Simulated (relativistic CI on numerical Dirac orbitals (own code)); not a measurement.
Inner-shell lines of Bi60+

Method of calculation: Dirac-Coulomb-Breit CI, KLI orbitals optimised for each configuration, QED by a radiative potential, unscaled Slater integrals (own radial code, finite nucleus).

CI space (outside the closed core 1s2 2s2 3s2 3p6): 2p⁶3d⁵, 2p⁵3d⁶, 2p⁵3d⁵4s. Levels of other configurations are missing.

The table holds the strongest lines. The upper levels have an inner-shell vacancy. Auger decay, open to those above the ionisation limit, is not computed, and radiative decays to configurations outside the model are missing too. Absolute energies can be off by a few tenths of a per cent, so close lines can change order. LS names give the leading component, which can be well under half, for lower levels too. Brackets number the levels in order of energy.

```csv
λ (Å),Upper,Lower,A (s⁻¹),gA (s⁻¹)
1.11147,2p⁵3d⁶ ²I°13/2 [108],2p⁶3d⁵ ²I13/2 [15],2.08e+15,2.91e+16
1.11114,2p⁵3d⁶ ²H°11/2 [105],2p⁶3d⁵ ⁴G11/2 [12],1.44e+15,1.73e+16
1.11099,2p⁵3d⁶ ²G°9/2 [130],2p⁶3d⁵ ²G9/2 [25],2.14e+15,2.14e+16
1.11022,2p⁵3d⁶ ²H°11/2 [72],2p⁶3d⁵ ²H11/2 [4],3.32e+15,3.98e+16
1.11002,2p⁵3d⁶ ²D°5/2 [45],2p⁶3d⁵ ²D5/2 [1],4.17e+15,2.50e+16
1.10953,2p⁵3d⁶ ²F°7/2 [150],2p⁶3d⁵ ²G9/2 [32],3.28e+15,2.63e+16
1.10936,2p⁵3d⁶ ²D°5/2 [147],2p⁶3d⁵ ²F7/2 [29],2.90e+15,1.74e+16
1.10925,2p⁵3d⁶ ²F°7/2 [135],2p⁶3d⁵ ²G9/2 [25],3.11e+15,2.49e+16
1.10918,2p⁵3d⁶ ²G°9/2 [148],2p⁶3d⁵ ²H11/2 [30],3.44e+15,3.44e+16
1.10898,2p⁵3d⁶ ²F°7/2 [84],2p⁶3d⁵ ²G9/2 [6],3.43e+15,2.74e+16
1.1089,2p⁵3d⁶ ²D°5/2 [81],2p⁶3d⁵ ⁴G7/2 [3],2.99e+15,1.80e+16
1.1088,2p⁵3d⁶ ²H°11/2 [123],2p⁶3d⁵ ²I13/2 [15],3.62e+15,4.35e+16
1.10876,2p⁵3d⁶ ²F°7/2 [120],2p⁶3d⁵ ⁴G9/2 [14],2.97e+15,2.38e+16
1.10872,2p⁵3d⁶ ²G°9/2 [82],2p⁶3d⁵ ²H11/2 [4],1.94e+15,1.94e+16
1.10833,2p⁵3d⁶ ²H°9/2 [122],2p⁶3d⁵ ⁴G11/2 [12],2.26e+15,2.26e+16
0.9294,2p⁵3d⁶ ²I°13/2 [171],2p⁶3d⁵ ²I13/2 [15],1.38e+15,1.93e+16
0.928951,2p⁵3d⁶ ²G°9/2 [156],2p⁶3d⁵ ²H11/2 [4],2.19e+15,2.19e+16
0.928229,2p⁵3d⁶ ²G°7/2 [370],2p⁶3d⁵ ²D5/2 [37],2.11e+15,1.69e+16
0.92813,2p⁵3d⁶ ²H°11/2 [252],2p⁶3d⁵ ²H11/2 [30],2.54e+15,3.05e+16
0.928014,2p⁵3d⁶ ²H°11/2 [177],2p⁶3d⁵ ²I13/2 [15],2.33e+15,2.80e+16
```

The calculation behind this needed 0.61 s on one thread (processor not recorded).
